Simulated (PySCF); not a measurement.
C₆H₈. Atoms are numbered in the order given.

```xyz
14

C      0.0628    -1.4225     0.1100
C      0.1105    -0.7289     1.2579
C     -0.1105     0.7289     1.2579
C     -0.0628     1.4225     0.1100
C      0.2524     0.7234    -1.1918
C     -0.2524    -0.7234    -1.1918
H      0.1939    -2.5098     0.1106
H      0.2934    -1.2357     2.2105
H     -0.2934     1.2357     2.2105
H     -0.1939     2.5098     0.1106
H      1.3517     0.7333    -1.3319
H     -0.1710     1.2753    -2.0455
H      0.1710    -1.2753    -2.0455
H     -1.3517    -0.7333    -1.3319
```

Geometry: ωB97X-D3(BJ)/def2-SVP. Other conformers were not sampled.

These are HF/def2-TZVP in PySCF values and carry that method's errors.

ESP charges are fitted to the potential on shells at 1.4 to 2.0 van der Waals radii. Atomic charges (e):

```
atom  ESP fit  Löwdin  meta-Löwdin  Mulliken    IAO
----  -------  ------  -----------  --------  -----
C1      -0.21   -0.15        -0.10     -0.19  -0.13
C2      -0.17   -0.16        -0.13     -0.15  -0.16
C3      -0.17   -0.16        -0.13     -0.15  -0.16
C4      -0.21   -0.15        -0.10     -0.19  -0.13
C5       0.03   -0.23        -0.15     -0.10  -0.21
C6       0.03   -0.23        -0.15     -0.10  -0.21
H7       0.13    0.13         0.10      0.12   0.13
H8       0.14    0.14         0.10      0.12   0.13
H9       0.14    0.14         0.10      0.12   0.13
H10      0.13    0.13         0.10      0.12   0.13
H11      0.06    0.14         0.09      0.09   0.12
H12      0.02    0.13         0.09      0.10   0.12
H13      0.02    0.13         0.09      0.10   0.12
H14      0.06    0.14         0.09      0.09   0.12
```

**Question.** Give the Mayer and Wiberg (Löwdin basis) orders of the bonds. (Estimate from the structure and the level; the computed values follow.)

**Answer.** 
| bond | Mayer | Wiberg |
|---|---|---|
| C1–C2 | 1.97 | 1.99 |
| C2–C3 | 1.00 | 1.24 |
| C3–C4 | 1.97 | 1.99 |
| C4–C5 | 0.96 | 1.19 |
| C1–C6 | 0.96 | 1.19 |
| C5–C6 | 0.99 | 1.19 |
| C1–H7 | 0.97 | 0.85 |
| C2–H8 | 0.97 | 0.84 |
| C3–H9 | 0.97 | 0.84 |
| C4–H10 | 0.97 | 0.85 |
| C5–H11 | 0.96 | 0.84 |
| C5–H12 | 1.00 | 0.85 |
| C6–H13 | 1.00 | 0.85 |
| C6–H14 | 0.96 | 0.84 |
